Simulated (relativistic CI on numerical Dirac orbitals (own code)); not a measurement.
Forbidden transitions in Mc55+

Computed by Dirac-Coulomb-Breit CI, orbitals from a KLI potential per configuration, model QED (radiative potential, 1s self-energy scaled to tabulated hydrogen-like ionisation energies up to Z = 110 and extrapolated), unscaled Slater integrals (own radial code, finite nucleus).

Configurations in the expansion (outside the closed core [Ar] 3d10 4s2): 4p⁶4d¹⁰4f¹⁴, 4p⁶4d¹⁰4f¹³5s, 4p⁶4d¹⁰4f¹²5s², 4p⁶4d¹⁰4f¹³5p, 4p⁶4d¹⁰4f¹²5s5p, 4p⁶4d⁹4f¹⁴5s, 4p⁶4d⁹4f¹³5s², 4p⁶4d¹⁰4f¹³5d, 4p⁶4d¹⁰4f¹²5s5d, 4p⁶4d¹⁰4f¹²5p², 4p⁶4d⁹4f¹³5s5p, 4p⁶4d⁹4f¹⁴5p, 4p⁶4d¹⁰4f¹³5f, 4p⁶4d¹⁰4f¹²5p5d, 4p⁶4d⁸4f¹⁴5s², 4p⁶4d¹⁰4f¹³6s, 4p⁶4d¹⁰4f¹³5g, 4p⁶4d⁹4f¹³5s5d, 4p⁶4d⁹4f¹³5p², 4p⁵4d¹⁰4f¹³5s², 4p⁶4d¹⁰4f¹²5d², 4p⁶4d⁹4f¹⁴5d, 4p⁶4d¹⁰4f¹³6p, 4p⁶4d⁸4f¹⁴5s5p, 4p⁵4d¹⁰4f¹⁴5s, 4p⁶4d⁹4f¹³5p5d, 4p⁶4d¹⁰4f¹³6d, 4p⁵4d¹⁰4f¹³5s5p, 4p⁶4d⁹4f¹⁴5f, 4p⁶4d⁸4f¹⁴5s5d, 4p⁶4d¹⁰4f¹³6f, 4p⁶4d⁸4f¹⁴5p², 4p⁵4d⁹4f¹⁴5s², 4p⁶4d⁹4f¹³5d², 4p⁶4d⁹4f¹⁴6s, 4p⁶4d¹⁰4f¹³7s. Levels of other configurations are missing.

```csv
λ vac (nm),Lower,Upper,Type,A (s⁻¹),gf,Branching (%)
1.2981,4p⁶4d¹⁰4f¹³5s ³F°2 [4],4p⁶4d¹⁰4f¹²5s5p ³P°0 [228],E2,6.29e+08,1.59e-05,5.0
1.3609,4p⁶4d¹⁰4f¹³5s ³F°4 [2],4p⁶4d¹⁰4f¹²5s5p ³P°2 [131],E2,1.07e+09,1.49e-04,5.5
1.3716,4p⁶4d¹⁰4f¹³5s ³F°4 [2],4p⁶4d¹⁰4f¹²5s5p ³H°6 [128],E2,1.50e+08,5.49e-05,5.3
1.3729,4p⁶4d¹⁰4f¹³5s ¹F°3 [3],4p⁶4d¹⁰4f¹²5s5p ³F°2 [129],E2,8.58e+08,1.21e-04,3.4
1.3735,4p⁶4d¹⁰4f¹³5s ³F°4 [2],4p⁶4d¹⁰4f¹²5s5p ³F°4 [125],E2,7.27e+08,1.85e-04,6.0
1.3740,4p⁶4d¹⁰4f¹³5s ³F°3 [5],4p⁶4d¹⁰4f¹²5s5p ¹F°3 [170],E2,8.90e+08,1.76e-04,3.1
1.3754,4p⁶4d¹⁰4f¹³5s ³F°4 [2],4p⁶4d¹⁰4f¹²5s5p ³G°4 [124],E2,3.46e+08,8.83e-05,3.9
1.3775,4p⁶4d¹⁰4f¹³5s ¹F°3 [3],4p⁶4d¹⁰4f¹²5s5p ³G°4 [124],E2,1.66e+09,4.24e-04,18.6
1.3809,4p⁶4d¹⁰4f¹³5s ³F°2 [4],4p⁶4d¹⁰4f¹²5s5p ⁵G°3 [160],E2,6.08e+08,1.22e-04,2.1
1.9889,4p⁶4d¹⁰4f¹³5s ³F°2 [4],4p⁶4d¹⁰4f¹²5s5p ³P°0 [83],E2,1.85e+08,1.10e-05,59.9
2.0354,4p⁶4d¹⁰4f¹³5s ³F°4 [2],4p⁶4d¹⁰4f¹²5s5p ³K°6 [59],E2,8.34e+07,6.73e-05,4.4
2.0479,4p⁶4d¹⁰4f¹³5s ³F°2 [4],4p⁶4d¹⁰4f¹²5s5p ³F°2 [76],E2,1.25e+08,3.91e-05,11.7
2.0799,4p⁶4d¹⁰4f¹³5s ³F°4 [2],4p⁶4d¹⁰4f¹²5s5p ⁵I°5 [47],E2,4.00e+07,2.86e-05,5.3
2.0846,4p⁶4d¹⁰4f¹³5s ¹F°3 [3],4p⁶4d¹⁰4f¹²5s5p ⁵I°5 [47],E2,1.60e+07,1.15e-05,2.1
2.3215,4p⁶4d¹⁰4f¹³5s ³F°2 [4],4p⁶4d¹⁰4f¹²5s5p ³P°0 [45],E2,9.67e+05,7.81e-08,9.4
3.1651,4p⁶4d¹⁰4f¹³5p ³F2 [9],4p⁶4d¹⁰4f¹²5s² ¹S0 [33],E2,7.74e+04,1.16e-08,3.6
3.2707,4p⁶4d¹⁰4f¹³5p ³G4 [7],4p⁶4d¹⁰4f¹²5s² ¹I6 [22],E2,3.91e+04,8.16e-08,n/a
3.3838,4p⁶4d¹⁰4f¹³5p ³G4 [7],4p⁶4d¹⁰4f¹²5s² ³H5 [18],E2,2.27e+04,4.28e-08,2.1
3.5330,4p⁶4d¹⁰4f¹²5s5p ³D°2 [40],4p⁶4d¹⁰4f¹²5s5p ³P°0 [137],E2,4.92e+07,9.21e-06,2.5
3.6014,4p⁶4d¹⁰4f¹²5s5p ⁵G°6 [30],4p⁶4d¹⁰4f¹²5s5p ⁵I°8 [120],E2,7.46e+07,2.47e-04,26.3
3.6048,4p⁶4d¹⁰4f¹²5s5p ³K°6 [59],4p⁶4d¹⁰4f¹²5s5p ³K°8 [176],E2,4.61e+07,1.53e-04,16.4
3.6199,4p⁶4d¹⁰4f¹²5s5p ³D°1 [42],4p⁶4d¹⁰4f¹²5s5p ³P°0 [137],M1,1.54e+08,3.03e-05,7.7
3.6211,4p⁶4d¹⁰4f¹²5s5p ³F°2 [44],4p⁶4d¹⁰4f¹²5s5p ³P°0 [137],E2,9.13e+07,1.79e-05,4.6
3.6234,4p⁶4d¹⁰4f¹²5s5p ³H°6 [36],4p⁶4d¹⁰4f¹²5s5p ³H°6 [128],M1,6.31e+07,1.61e-04,2.2
3.6885,4p⁶4d¹⁰4f¹²5s5p ³K°7 [64],4p⁶4d¹⁰4f¹²5s5p ³K°8 [176],E2,3.11e+07,1.08e-04,11.1
3.6885,4p⁶4d¹⁰4f¹²5s5p ³K°7 [64],4p⁶4d¹⁰4f¹²5s5p ³K°8 [176],M1,1.52e+08,5.27e-04,54.1
3.6914,4p⁶4d¹⁰4f¹²5s5p ³I°7 [35],4p⁶4d¹⁰4f¹²5s5p ⁵I°8 [120],E2,3.17e+07,1.10e-04,11.2
3.6914,4p⁶4d¹⁰4f¹²5s5p ³I°7 [35],4p⁶4d¹⁰4f¹²5s5p ⁵I°8 [120],M1,1.51e+08,5.26e-04,53.5
3.6942,4p⁶4d¹⁰4f¹²5s5p ³H°6 [66],4p⁶4d¹⁰4f¹²5s5p ³K°8 [176],E2,4.89e+07,1.70e-04,17.4
3.7004,4p⁶4d¹⁰4f¹²5s5p ³H°6 [36],4p⁶4d¹⁰4f¹²5s5p ⁵I°8 [120],E2,2.48e+07,8.66e-05,8.8
3.8333,4p⁶4d¹⁰4f¹³5p ³G4 [7],4p⁶4d¹⁰4f¹²5s² ³H6 [10],E2,1.16e+02,3.32e-10,n/a
4.0878,4p⁶4d¹⁰4f¹³5p ³F2 [9],4p⁶4d¹⁰4f¹²5s² ³P0 [17],E2,1.05e+03,2.64e-10,n/a
22.287,4p⁶4d¹⁰4f¹²5s² ³H6 [10],4p⁶4d¹⁰4f¹²5s² ¹I6 [22],M1,2.16e+05,2.09e-05,n/a
22.896,4p⁶4d¹⁰4f¹²5s² ³P1 [24],4p⁶4d¹⁰4f¹²5s² ¹S0 [33],M1,2.04e+06,1.61e-05,96.3
25.240,4p⁶4d¹⁰4f¹²5s² ³F3 [20],4p⁶4d¹⁰4f¹²5s² ³F2 [29],M1,1.00e+06,4.79e-05,3.7
27.247,4p⁶4d¹⁰4f¹²5s² ³H5 [18],4p⁶4d¹⁰4f¹²5s² ³H4 [28],M1,1.13e+06,1.14e-04,2.3
27.485,4p⁶4d¹⁰4f¹³5s ³F°4 [2],4p⁶4d¹⁰4f¹³5s ³F°3 [5],M1,6.72e+05,5.33e-05,96.5
27.865,4p⁶4d¹⁰4f¹²5s² ³F4 [11],4p⁶4d¹⁰4f¹²5s² ³F3 [20],M1,7.14e+05,5.82e-05,6.8
28.345,4p⁶4d¹⁰4f¹³5s ¹F°3 [3],4p⁶4d¹⁰4f¹³5s ³F°3 [5],M1,2.42e+04,2.04e-06,3.5
28.378,4p⁶4d¹⁰4f¹²5s² ³F4 [11],4p⁶4d¹⁰4f¹²5s² ¹G4 [19],M1,4.34e+05,4.71e-05,5.4
28.571,4p⁶4d¹⁰4f¹²5s² ¹D2 [12],4p⁶4d¹⁰4f¹²5s² ³P2 [21],M1,5.88e+05,3.60e-05,6.3
28.859,4p⁶4d¹⁰4f¹²5s² ³H6 [10],4p⁶4d¹⁰4f¹²5s² ³H5 [18],M1,1.00e+06,1.37e-04,92.2
29.084,4p⁶4d¹⁰4f¹³5s ¹F°3 [3],4p⁶4d¹⁰4f¹³5s ³F°2 [4],M1,6.61e+05,4.19e-05,100.0
30.357,4p⁶4d¹⁰4f¹²5s² ³F4 [11],4p⁶4d¹⁰4f¹²5s² ³H5 [18],M1,3.42e+04,5.20e-06,3.2
905.34,4p⁶4d¹⁰4f¹³5s ³F°4 [2],4p⁶4d¹⁰4f¹³5s ¹F°3 [3],M1,1.61e+01,1.39e-06,n/a
```

Terms are leading LS components. Brackets give the number of a level in order of energy, since labels repeat. The list gives strong lines, with weight on those to low levels, among the lowest 400 of 4992 levels, so that lines to higher ones, which can be the strongest, are missing. Levels whose partners in the same complex of configurations lie outside the list can be far off, and so can their lines. Rates are taken at the computed energies, electric ones in the length gauge.

At this charge energies of transitions that change n are usually good to better than 1 %, and those within a shell (Δn = 0) to a few per cent.

(1) From the table, what is the radiative lifetime of 4p⁶4d¹⁰4f¹²5s5p ⁵I°8?

## Answers

(1) The listed rates from this level add up to about 2.82e+08 s⁻¹, 100 % of its decay; with all channels τ = 3.53e-09 s.

LS names give the leading component of a level, which can be under half, so a name can repeat, a term be missing and a line seem to break the LS rules.

Time and hardware: the run behind this took 7.5 s of wall time on one thread (processor not recorded).
